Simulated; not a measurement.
Results of a calculation; reference values are marked as such.
Rf I, configuration [Rn] 5f14 6d2 7s2. Level of theory: Dirac Kohn-Sham, PBE, spin-unpolarised, spherical densities, point nucleus; open shells fill j = l - 1/2 first (a radial shooting solver on a logarithmic mesh with Libxc functionals).

Radial electron density D(r) = 4 pi r^2 rho(r):

r (bohr),D(r) (e/bohr)
0.0024,111.3
0.003305,139.5
0.004552,163.5
0.006219,175.4
0.008564,171.3
0.01179,156.4
0.01624,150.9
0.02237,172.7
0.0308,203.7
0.04242,198.0
0.05841,170.5
0.08044,191.0
0.1108,201.4
0.1526,146.0
0.2101,151.0
0.2893,136.6
0.3984,68.74
0.5487,59.04
0.7556,45.48
1.032,25.55
1.422,12.37
1.958,4.683
2.696,1.929
3.713,0.8947
5.113,0.2669
7.041,0.04033
9.697,0.002768

D(r) has 5 maxima, at r = 0.00674, 0.0347, 0.0990, 0.239, 0.540 bohr, and minima at 0.0150, 0.0613, 0.173, 0.491 bohr, inside which lie 2.15, 10.70, 30.41, 64.08 electrons.

The calculation behind this took 0.29 s (wall time) on one thread (processor not recorded).
